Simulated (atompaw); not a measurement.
**Building the PAW (atompaw) potential for Pm (Z = 61) (PBE, scalar-relativistic).**

atompaw 4.2.0.5 was run on this input:

```
Pm 61
GGA-PBE scalarrelativistic loggrid 2001 logderivrange -2 5 176
6 6 5 4 0 0
6 1 0
5 2 0
4 3 5
0 0 0
c
c
c
c
c
v
c
c
c
c
v
c
c
v
v
3
3.00 2.45 2.85 2.50
y
3
n
y
5.2
n
y
2.35
n
y
0.25
n
custom rrkj gramschmidtortho besselshape
4 -0.5 troulliermartins
3.00
3.00
3.00
3.00
2.90
3.00
1.80
1.80
PWSCFOUT
UPFDX 0.0125d0 UPFXMIN -7.d0 UPFZMESH 61.d0
END
```

Command:

```bash
atompaw < Pm.input > Pm.log
```

Resulting log (summary file):

```
[... start of the log left out ...]
         rc =    3.0147036244253580
        irc =         1515
   rc_shape =    2.4623529646769131
    rc_vloc =    2.8563157082897108
    rc_core =    2.5126949783284545
   Vloc: Norm-conserving Troullier-Martins with l= 4;e=  -5.0000E-01
   Projector type: RRKJ pseudization + Gram-Schmidt ortho.
   Bessel compensation charge shape zeroed at   2.4624E+00

 Number of basis functions     8
 No.   n  nodes  l      Energy         Cp coeff         Occ
  1    6    5    0   -0.2603768E+00  0.1000000E+01  0.2000000E+01
  2  999    6    0    0.3000000E+01  0.2627923E+00  0.0000000E+00
  3    6    4    1   -0.8968137E-01  0.1000000E+01  0.0000000E+00
  4  999    5    1    0.5200000E+01  0.5443582E-01  0.0000000E+00
  5    5    2    2   -0.1325591E+00  0.1000000E+01  0.0000000E+00
  6  999    3    2    0.2350000E+01  0.7057831E+01  0.0000000E+00
  7    4    0    3   -0.1582990E+00  0.1000000E+01  0.5000000E+01
  8  999    1    3    0.2500000E+00  0.1893486E-01  0.0000000E+00

 Eigenvalues of overlap operator (in the basis of projectors):
    1       -4.55921835E+02
    2        9.83971117E-02
    3        1.30560315E+00
    4        6.37395622E+00
    5        2.23902076E+01
    6        4.68830117E+01
    7        1.08629190E+02
    8        7.05884114E+02

The overlap operator has at least one negative eigenvalue!
It might be not positive definite...
Program is stopping.
This probably means that your projectors are too similar
or that your PAW basis is incomplete.
Advice: try to change your input parameters (f.i. : reference energies).
```

The run stopped because the overlap operator built from these waves and projectors is not positive definite.

The run took about 43 s on one core of a shared server CPU.
